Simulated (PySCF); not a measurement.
# Finite-field polarisability of Zr(2+) (zirconium, charge +2)

[Kr] 4d2, high-spin 3F determinant. Calculation: PySCF 2.14, in aug-cc-pwCVTZ-PP with ECP28MDF; scalar relativity through the core potential. Frozen: 4s2 4p6. Energy changes in a uniform field (μhartree):

| axis | F (au) | HF | MP2 | CCSD | CCSD(T) |
| --- | --- | --- | --- | --- | --- |
| x | 0.0042 | -99.573 | -100.068 | -100.615 | -100.615 |
| x | 0.0084 | -398.847 | -400.859 | -403.104 | -403.104 |
| y | 0.0042 | -99.573 | -100.068 | -100.615 | -100.615 |
| y | 0.0084 | -398.847 | -400.859 | -403.104 | -403.104 |
| z | 0.0042 | -99.636 | -100.131 | -100.678 | -100.678 |
| z | 0.0084 | -399.867 | -401.876 | -404.105 | -404.105 |

(1) Derive α along x at CCSD(T) from the two fields.

(2) And the mean polarisability at each level?

Results:

(1) With ΔE = −αF²/2 − γF⁴/24, α = −(16 ΔE(F) − ΔE(2F))/(6F²) = 11.40 bohr³.

(2) HF 11.28, MP2 11.34, CCSD 11.40, CCSD(T) 11.40 bohr³.

The PySCF run behind this took 3.2 min (wall time) on 2 threads of Arm Neoverse V1. The host was shared with other jobs. Work shared with other runs, such as the integrals, isn't counted.
